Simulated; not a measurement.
A set of 12 reactions (isomerisation), with CCSD(T)/CBS values in kJ/mol:

| reaction | ΔE |
| --- | --- |
| `OC1COC1` → `C=C(O)CO` | -71.8 |
| `C1C[SiH2]N1` → `C[SiH]1CN1` | 43.4 |
| `CB(C)[SiH2]N` → `CB(N)C[SiH3]` | -126.5 |
| `O[SiH](F)[SiH2]F` → `F[SiH](F)O[SiH3]` | -163.3 |
| `C1C[SiH2]N1` → `C/N=C\[SiH3]` | 104.4 |
| `C=CC(C)=N` → `CC#CNC` | 114.0 |
| `C=CCC(=O)O` → `C#COC(C)O` | 229.1 |
| `F[SiH2]O[SiH2]`• → `O[SiH](F)[SiH2]`• | 92.2 |
| `OC(F)[SiH2][SiH3]` → `CO[SiH](F)[SiH3]` | -307.2 |
| `COC(N)[SiH3]` → `CN(C)[SiH2]O` | -256.7 |
| `C=C([SiH3])S` → `C1[SiH2]CS1` | -53.3 |
| `C[SiH](N)O[SiH3]` → `OC([SiH3])N[SiH3]` | 386.7 |

Program: an electronic-structure code. Geometries: PBE0-D4/def2-TZVP. ΔE: electronic, gas phase. CCSD(T)/CBS is the MP2 limit (def2-TZVPP, def2-QZVPP) plus CCSD(T) − MP2 in def2-TZVPP, frozen cores. DFT in def2-TZVPP. B3LYP here is the variant with VWN-RPA as its local correlation; programs differ in this. No spin–orbit coupling; open shells (•) take unrestricted orbitals. One conformer a species, not always the lowest. Close contacts that the SMILES don't draw, and that count in the energies: S···Si 2.59 Å in `C1[SiH2]CS1`.

Q: Give the mean, mean absolute and largest difference (level minus CCSD(T)/CBS, kJ/mol) for: r2SCAN-D4, B3LYP-D4, ωB97X-V, ωB97M-V, r2SCAN, PBE0, B3LYP, MP2/def2-TZVPP, CCSD(T)/def2-TZVPP, HF/def2-QZVPP, MP2/def2-QZVPP, SCS-MP2/def2-QZVPP, HF/CBS(def2), CCSD/CBS(def2). (Best estimate.)

A: Computed: 
```
             level  mean  mean absolute  largest
         r2SCAN-D4   0.6            5.8     11.7
          B3LYP-D4   0.1            7.0    -15.9
           ωB97X-V   3.0            7.8     15.5
           ωB97M-V   0.7            4.3     10.2
            r2SCAN   0.6            5.9     11.6
              PBE0   1.7           12.1     21.4
             B3LYP  -0.3            8.0    -17.5
    MP2/def2-TZVPP  -2.0            6.8    -10.4
CCSD(T)/def2-TZVPP   0.3            3.3     -6.2
     HF/def2-QZVPP   2.1           14.8     34.1
    MP2/def2-QZVPP  -2.2            8.3     13.8
SCS-MP2/def2-QZVPP  -1.0            6.7     15.5
      HF/CBS(def2)   2.1           15.0     34.6
    CCSD/CBS(def2)   0.3            3.0      4.9
```

The largest T1 diagnostic in the set is 0.014, for `O[SiH](F)[SiH2]`• (customary mark 0.045).

CCSD(T)/CBS is a level of theory with its own doubt, and the functionals carry their triple-zeta basis error, so these figures describe this set and don't rank the functionals.

Wall times of runs on species here (8 to 15 atoms): PBE0-D4/def2-TZVPP single point (23 runs), 1.3 to 4.7 s each on 2 to 4 threads, plus one NVIDIA H100 GPU for one of the runs; wB97X-V/def2-TZVPP single point (23 runs), 2.9 to 13 s each on 2 to 4 threads, plus one NVIDIA H100 GPU for one of the runs; MP2/def2-QZVPP single point (23 runs), 3.5 to 37 s each on 2 to 4 threads, plus one NVIDIA H100 GPU for one of the runs; CCSD(T)/def2-TZVPP single point (23 runs), 4.2 s to 16 min each on 2 to 4 threads, plus one NVIDIA H100 GPU for one of the runs. They ran on various AMD EPYC, Arm Neoverse and Intel Xeon processors (where recorded). Some hosts and some GPUs were shared, and the program was a development build.
